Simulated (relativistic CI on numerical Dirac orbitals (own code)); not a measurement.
Energy levels of Md XXXIV

Computed by Dirac-Coulomb-Breit CI, KLI orbitals optimised for each configuration, model QED (radiative potential, 1s self-energy scaled to tabulated hydrogen-like ionisation energies), unscaled Slater integrals (own radial code, finite nucleus).

Configurations in the expansion (outside the closed core [Kr] 4d10 4f14): 5s2 5p6, 5s2 5p5 5d, 5s 5p6 5d, 5s2 5p5 5f, 5s2 5p5 5g, 5s 5p6 5f, 5s2 5p5 6s, 5s 5p6 5g, 5p6 5d2, 5p5 5d3, 5p5 5d2 5f, 5p5 5d2 5g, 5p5 5d2 6s. Double excitations out of closed p, d and f shells are left out; levels of such configurations are missing from the list, as are those of other unlisted configurations, and high levels can miss mixing partners.

| No. | Configuration | Term | J | E (eV) | % | Landé g | Lifetime (s) |
| --- | --- | --- | --- | --- | --- | --- | --- |
| 1 | 5s2 5p6 | 1S | 0 | 0.000 | 100 |  |  |
| 2 | 5s2 5p5 5d | 3P° | 0 | 125.023 | 100 |  |  |
| 3 | 5s2 5p5 5d | 3P° | 1 | 128.889 | 70 | 1.201 | 1.22e-10 |
| 4 | 5s2 5p5 5d | 3F° | 3 | 130.722 | 56 | 1.069 | 1.94e-02 |
| 5 | 5s2 5p5 5d | 3D° | 2 | 131.715 | 54 | 1.077 | 7.36e-03 |
| 6 | 5s2 5p5 5d | 3F° | 4 | 149.719 | 100 | 1.247 | 2.47e-05 |
| 7 | 5s2 5p5 5d | 1D° | 2 | 151.660 | 48 | 1.201 | 1.31e-05 |
| 8 | 5s2 5p5 5d | 3D° | 3 | 155.613 | 69 | 1.230 | 1.29e-05 |
| 9 | 5s2 5p5 5d | 1P° | 1 | 169.316 | 52 | 0.943 | 7.56e-13 |
| 10 | 5s2 5p5 5d | 3F° | 2 | 255.282 | 73 | 0.766 | 4.59e-08 |
| 11 | 5s2 5p5 5d | 1P° | 1 | 269.309 | 47 | 0.848 | 2.54e-13 |
| 12 | 5s2 5p5 5d | 3P° | 2 | 277.785 | 45 | 1.277 | 4.48e-08 |
| 13 | 5s2 5p5 5d | 3F° | 3 | 279.417 | 42 | 1.109 | 4.41e-08 |
| 14 | 5s2 5p5 5f | 3D | 1 | 313.348 | 92 | 0.497 | 1.71e-12 |
| 15 | 5s2 5p5 5f | 3D | 2 | 317.617 | 69 | 1.036 | 1.32e-12 |
| 16 | 5s2 5p5 5f | 3G | 4 | 320.301 | 57 | 1.038 | 8.78e-13 |
| 17 | 5s2 5p5 5f | 3F | 3 | 322.083 | 58 | 1.045 | 8.91e-13 |
| 18 | 5s2 5p5 5f | 3G | 5 | 323.776 | 100 | 1.198 | 1.08e-12 |
| 19 | 5s2 5p5 5f | 1F | 3 | 325.290 | 55 | 1.098 | 1.20e-12 |
| 20 | 5s2 5p5 5f | 3F | 4 | 328.741 | 69 | 1.172 | 1.05e-12 |
| 21 | 5s2 5p5 5f | 1D | 2 | 331.555 | 62 | 0.911 | 1.18e-12 |
| 22 | 5s 5p6 5d | 3D | 1 | 354.875 | 92 | 0.496 | 2.99e-13 |
| 23 | 5s 5p6 5d | 3D | 2 | 355.909 | 65 | 1.109 | 3.69e-13 |
| 24 | 5s2 5p5 6s | 3P° | 2 | 362.461 | 100 | 1.498 | 3.53e-09 |
| 25 | 5s2 5p5 6s | 1P° | 1 | 364.186 | 66 | 1.167 | 4.41e-13 |
| 26 | 5s 5p6 5d | 3D | 3 | 373.836 | 96 | 1.321 | 3.94e-13 |
| 27 | 5s 5p6 5d | 1D | 2 | 379.141 | 71 | 1.044 | 3.99e-13 |
| 28 | 5s2 5p5 5f | 3G | 3 | 446.307 | 72 | 0.824 | 8.67e-13 |
| 29 | 5s2 5p5 5f | 3F | 2 | 451.344 | 43 | 0.886 | 8.37e-13 |
| 30 | 5s2 5p5 5f | 3D | 3 | 452.912 | 52 | 1.199 | 8.62e-13 |
| 31 | 5s2 5p5 5f | 3G | 4 | 452.976 | 40 | 1.082 | 1.08e-12 |
| 32 | 5s2 5p5 5g | 3F° | 2 | 477.197 | 98 | 0.665 | 1.54e-12 |
| 33 | 5s2 5p5 5g | 3F° | 3 | 479.413 | 76 | 1.027 | 1.54e-12 |
| 34 | 5s2 5p5 5g | 3H° | 6 | 480.313 | 100 | 1.165 | 1.41e-12 |
| 35 | 5s2 5p5 5g | 3H° | 5 | 481.135 | 56 | 1.023 | 1.31e-12 |
| 36 | 5s2 5p5 5g | 3F° | 4 | 482.305 | 44 | 1.128 | 1.47e-12 |
| 37 | 5s2 5p5 5g | 1G° | 4 | 483.914 | 44 | 0.956 | 1.27e-12 |
| 38 | 5s2 5p5 5g | 3G° | 5 | 484.880 | 69 | 1.137 | 1.37e-12 |
| 39 | 5s2 5p5 5g | 1F° | 3 | 485.552 | 57 | 0.892 | 1.48e-12 |
| 40 | 5s2 5p5 6s | 3P° | 0 | 489.693 | 100 |  | 3.15e-09 |
| 41 | 5s2 5p5 6s | 3P° | 1 | 490.418 | 66 | 1.327 | 1.42e-12 |
| 42 | 5s 5p6 5f | 3F° | 3 | 544.310 | 76 | 1.058 | 2.85e-13 |
| 43 | 5s 5p6 5f | 3F° | 2 | 544.329 | 98 | 0.664 | 2.70e-13 |
| 44 | 5s 5p6 5f | 3F° | 4 | 547.974 | 98 | 1.243 | 3.09e-13 |
| 45 | 5s 5p6 5f | 1F° | 3 | 551.623 | 77 | 1.016 | 2.94e-13 |
| 46 | 5s2 5p5 5g | 3H° | 4 | 607.919 | 71 | 0.860 | 1.30e-12 |
| 47 | 5s2 5p5 5g | 3H° | 5 | 609.321 | 39 | 1.067 | 1.41e-12 |
| 48 | 5s2 5p5 5g | 3F° | 4 | 609.399 | 55 | 1.154 | 1.12e-12 |
| 49 | 5s2 5p5 5g | 3G° | 3 | 610.868 | 42 | 0.913 | 1.14e-12 |
| 50 | 5s 5p6 5g | 3G | 3 | 704.306 | 100 | 0.748 | 3.45e-13 |
| 51 | 5s 5p6 5g | 3G | 4 | 704.432 | 97 | 1.047 | 3.38e-13 |
| 52 | 5s 5p6 5g | 3G | 5 | 704.701 | 100 | 1.198 | 3.35e-13 |
| 53 | 5s 5p6 5g | 1G | 4 | 706.148 | 94 | 1.000 | 3.55e-13 |
| 54 | 5p6 5d2 | 3F | 2 | 707.591 | 73 | 0.768 |  |
| 55 | 5p6 5d2 | 3P | 0 | 714.224 | 70 |  |  |
| 56 | 5p6 5d2 | 3F | 3 | 728.412 | 99 | 1.080 |  |
| 57 | 5p6 5d2 | 3P | 2 | 731.481 | 50 | 1.179 |  |
| 58 | 5p6 5d2 | 3P | 1 | 732.463 | 99 | 1.498 |  |
| 59 | 5p6 5d2 | 1G | 4 | 733.284 | 65 | 1.075 |  |
| 60 | 5p6 5d2 | 3F | 4 | 751.920 | 68 | 1.169 |  |
| 61 | 5p6 5d2 | 1D | 2 | 754.174 | 47 | 1.211 |  |
| 62 | 5p6 5d2 | 1S | 0 | 761.724 | 71 |  |  |
| 63 | 5p5 5d3(2D) | 3D° | 2 | 833.626 | 27 | 1.108 |  |
| 64 | 5p5 5d3(4F) | 5D° | 1 | 835.031 | 29 | 1.013 |  |
| 65 | 5p5 5d3(4F) | 5D° | 0 | 836.026 | 52 |  |  |
| 66 | 5p5 5d3(2D) | 3F° | 3 | 837.511 | 25 | 1.069 |  |
| 67 | 5p5 5d3(4F) | 5F° | 3 | 851.468 | 37 | 1.297 |  |
| 68 | 5p5 5d3(4P) | 5S° | 2 | 853.319 | 31 | 1.587 |  |
| 69 | 5p5 5d3(4F) | 5G° | 4 | 853.483 | 30 | 1.204 |  |
| 70 | 5p5 5d3(4F) | 5D° | 2 | 854.907 | 38 | 1.071 |  |

Energies count from the lowest computed level; ° marks odd parity; lifetimes are radiative, by E1, M1, E2, M2, E3 decay to levels of this space only; some are left blank where a channel outside the calculation adds to the decay or the decay crosses a small, uncertain gap. Percentages are summed over parent terms; the parents shown are those of the largest component, closed shells are left out there.

The mean weight of the leading LS term, summed over parents, in these 70 levels is 67 %, and that of the leading jj configuration (from the same eigenvectors) 95 %, so jj coupling describes them better and the LS labels are nominal.

At this charge energies of transitions that change n are usually good to better than 1 %, and those within a shell (Δn = 0) to a few per cent.

LS names give the leading component of a level, which can be under half, so a name can repeat, a term be missing and a line seem to break the LS rules.

Run time: the run behind this took 2.3 s of wall time on one thread of Arm Neoverse N1. The host was shared with other jobs.
